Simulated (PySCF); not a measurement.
Point-charge models of SnH2Me(OEt), `[H][Sn]([H])([CH3])[O]CC` against its computed dipole.

Coordinates (PBE0-D3(BJ)/def2-SVP, Å) and charges (e) from the PBE0/pcSseg-1 (def2-TZVP on Sn) density (PySCF):

| atom | x | y | z | Mulliken | ESP-fitted |
| --- | --- | --- | --- | --- | --- |
| Sn1 | 0.746 | 1.361 | 0.482 | +0.6027 | +0.7293 |
| H2 | 0.720 | 1.315 | 2.202 | -0.0665 | -0.1520 |
| H3 | 2.363 | 1.332 | -0.107 | -0.0661 | -0.1527 |
| C4 | -0.449 | 2.919 | -0.359 | -0.5171 | -0.5760 |
| H5 | -0.088 | 3.903 | -0.028 | +0.1494 | +0.1431 |
| H6 | -1.491 | 2.786 | -0.039 | +0.1575 | +0.1594 |
| H7 | -0.399 | 2.865 | -1.455 | +0.1567 | +0.1586 |
| O8 | -0.157 | -0.299 | -0.162 | -0.6749 | -0.5122 |
| C9 | 0.293 | -1.566 | 0.222 | +0.0219 | +0.3871 |
| C10 | -0.625 | -2.618 | -0.364 | -0.2841 | -0.3999 |
| H11 | 1.332 | -1.755 | -0.125 | +0.0932 | -0.0390 |
| H12 | 0.315 | -1.678 | 1.328 | +0.0926 | -0.0406 |
| H13 | -0.302 | -3.631 | -0.082 | +0.1035 | +0.0918 |
| H14 | -1.655 | -2.465 | -0.006 | +0.1154 | +0.1017 |
| H15 | -0.635 | -2.545 | -1.462 | +0.1160 | +0.1014 |

**Question.** Compute μ = Σ q r for each scheme (1 e·Å = 4.803 D) and compare with the dipole of the full density.

**Answer.** The full density gives (0.63, 1.20, 0.50) D, 1.45 D in size; dipole vectors point from the negative to the positive end.

| scheme | μx | μy | μz | size (D) | share of the full size (%) | angle to the full dipole (°) |
| --- | --- | --- | --- | --- | --- | --- |
| Mulliken | 1.51 | 1.17 | 1.19 | 2.25 | 155 | 25 |
| ESP-fitted | 0.66 | 1.22 | 0.52 | 1.48 | 102 | 1 |

**Question.** Which set comes closest?

**Answer.** Length of the difference vector: ESP-fitted 0.03 D, Mulliken 1.12 D. Closest: ESP-fitted. The schemes that divide the density aren't constrained to reproduce the dipole.

**Question.** With the origin at the mean of the coordinates, (-0.002, -0.005, 0.003) Å, which are the largest single terms, by size, of the ESP-fitted dipole along the direction of the full one?

**Answer.** C4 -5.84, Sn1 +5.70, C10 +4.94, H5 +2.20, C9 -2.03 D; all 15 atoms together +1.48 D. The single terms depend on the origin, their sum doesn't.

**Question.** Give the size of the full dipole in other units.

**Answer.** 1.45 D = 0.570 au = 0.302 e·Å = 4.83 × 10⁻³⁰ C·m.

One conformer (not necessarily the lowest) at the PBE0-D3(BJ)/def2-SVP geometry, without solvent, vibrations or thermal averaging. Atoms past krypton carry effective core potentials; spin–orbit coupling is left out.

These values come from a run that also computed NMR shieldings. The run took 62 s wall (grids of density and orbitals included) on one thread of an AMD EPYC, on a shared host, and the process peaked at 0.95 GiB of memory.
